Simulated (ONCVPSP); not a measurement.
## Hardness and transferability of assorted potentials

Generated with ld1.x 7.5 (TM, RRKJ, ultrasoft, PAW), atompaw 4.2 or ONCVPSP 4.0.1. The cutoff is in Ry: for ld1.x and atompaw files where the sum of valence levels is converged to 10 mRy in a Bessel basis, for ONCV files where the hardest occupied wave has 1 mHa per electron of residual kinetic energy. The error is the largest all-electron minus pseudo excitation energy over each file’s own four to seven test configurations (ionisations up to +4, promotions, holes and added fractions of an electron), all of which were solved. The labels leave out finer settings (local radius, basis sizes, second energies), which also bear on the numbers. Spin-polarised tests are not counted. The rows are a selection from randomly drawn settings: files with unsolved tests, undetermined cutoffs or missed reference levels are left out.

A true bound ghost makes a file unfit for plane-wave use even where its test errors are small: the radial tests pick states by their node count and pass the ghost by.

| element | potential | cutoff (Ry) | largest error (meV) | bound ghosts |
| --- | --- | --- | --- | --- |
| Sc | ONCV, revPBE, scalar-relativistic, rc 1.55/1.20/2.55 (spd), local smoothed, core correction yes, reference 3s2 3p6 3d1 4s1, qcut 9.9/7.4/6.7, projectors 2/2/2 | 61 | +288 | none |
| Ga | ONCV, BLYP, scalar-relativistic, rc 1.10/0.60/1.40 (spd), local smoothed, core correction yes, reference 3s2 3p6 3d10 4s2, qcut 12.2/11.9/9.1, projectors 2/2/1 | 540 | +253 | none |
| Ga | ONCV, PBE, fully relativistic, rc 0.85/1.05/1.15 (spd), local smoothed, core correction yes, reference 3s2 3p6 3d10 4s1 4p2, qcut 13/12.7/14, projectors 3/2/3 | 163 | +1.6 | s, d5/2, d3/2 |
| Lu | ONCV, LDA (Perdew-Wang 92), scalar-relativistic, rc 1.80/1.75/0.75/1.05 (spdf), local smoothed, core correction no, reference 4d10 4f14 5s2 5p6 5d1 6s0.5, qcut 5.6/7.1/19.9/19, projectors 2/2/2/2 | 292 | -57 | s, p |
| Fr | ONCV, PBEsol, scalar-relativistic, rc 2.85/3.00/3.00 (spd), local smoothed, core correction yes, reference 6s2 6p6 7s1, qcut 5.4/3.9/3.2, projectors 2/1/1 | 16 | -56 | none |

Question: Fill in the row for Cf: ONCV, PW91, scalar-relativistic, rc 2.02/2.02/2.30/1.48 (spdf), local smoothed, core correction yes, reference 5f9 6s2 6p6 6d1 7s2, qcut 4.9/7.2/4.1/12.9, projectors 2/2/2/1.

Answer: cutoff 117 Ry, largest error -100 meV, bound ghosts: s.

Question: Fill in the row for At: ONCV, BLYP, fully relativistic, rc 1.45/1.25/1.55 (spd), local smoothed, core correction no, reference 5s2 5p6 5d10 6s2 6p5, qcut 6.6/10.6/12.2, projectors 2/2/3.

Answer: cutoff 97 Ry, largest error +2.5 meV, bound ghosts: s.

Question: Fill in the row for Pt: ONCV, PBE, scalar-relativistic, rc 1.65/1.10/2.05/0.60 (spdf), local smoothed, core correction yes, reference 4f13.5 5s2 5p6 5d9.5 6s1, qcut 8.4/8.1/8/27.6, projectors 3/3/2/1.

Answer: cutoff 659 Ry, largest error -191 meV, bound ghosts: s, p, d.

Time and hardware: 8 timed runs behind this took 5.3 to 12 s of wall time each (median 8 s), on one thread (processor not recorded).
